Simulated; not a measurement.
Reactions of C₂H₅BrOSi, SMILES `C[Si]1(Br)CO1`.

Gas-phase electronic energies from the program, PBE0-D4/def2-TZVP geometries. CBS: MP2 limit from def2 TZ/QZ plus the TZ coupled-cluster correction, frozen cores. This one scheme is used for every species. Functionals use def2-TZVPP. Triplets are unrestricted, without spin–orbit coupling. Elements past krypton have def2 core potentials. For Br, In, Se, Ti outer-core shells are correlated without core-valence functions, which leaves a few kJ/mol of doubt a bond. Scalar relativity is left out up to krypton. Each species was taken in one conformer, which may not be the lowest.

| reaction | r2SCAN-D4 (eV) | ωB97X-V (eV) | CCSD(T)/CBS(def2) (eV) |
| --- | --- | --- | --- |
| `C[Si]1(Br)CO1` → `Br[SiH]1CO1` + `[CH2]` (triplet) | 4.90 | 5.21 | 5.11 |
| `C[Si]1(Br)CO1` + HCl → `C[Si]1(Cl)CO1` + HBr | -0.05 | -0.05 | -0.02 |
| `C[Si]1(Br)CO1` + `[OH][Ti]([F])([Cl])[SeH]` → `C[O][Ti]([F])([Cl])[SeH]` + `Br[SiH]1CO1` | 0.95 | 0.91 | 0.93 |
| `C[Si]1(Br)CO1` + NH₃ → `C[Si]1(N)CO1` + HBr | 0.38 | 0.33 | 0.37 |
| `C[Si]1(Br)CO1` → `C=CO[SiH2]Br` | -0.02 | -0.08 | -0.14 |
| `C[Si]1(Br)CO1` + H₂S → `C[Si]1(S)CO1` + HBr | 0.33 | 0.34 | 0.35 |
| `C[Si]1(Br)CO1` → `Br[SiH]1CCO1` | -0.39 | -0.51 | -0.48 |
| `C[Si]1(Br)CO1` + `[CH3][In]([NH2])[Cl]` → `C[NH][In]([CH3])[Cl]` + `Br[SiH]1CO1` | 1.08 | 1.02 | 1.04 |
| `C[Si]1(Br)CO1` → `[SiH3]O/C=C\Br` | 1.64 | 1.56 | 1.55 |
| `C[Si]1(Br)CO1` + CH₄ → `C[Si]1(C)CO1` + HBr | 1.09 | 1.04 | 1.08 |

Largest T1 diagnostic: 0.023, for `[OH][Ti]([F])([Cl])[SeH]`.

Wall times of runs on species here (2 to 13 atoms): PBE0-D4/def2-TZVPP single point (19 runs), 0.2 to 7.5 s each on 2 to 4 threads, plus one NVIDIA H100 GPU for 2 of the runs; CCSD(T)/def2-TZVPP single point (19 runs), 0.25 s to 5.8 min each on 2 to 4 threads, plus one NVIDIA H100 GPU for 3 of the runs. They ran on various AMD EPYC, Arm Neoverse and Intel Xeon processors (where recorded). Some hosts and some GPUs were shared, so the times are rough. The program was a development build.
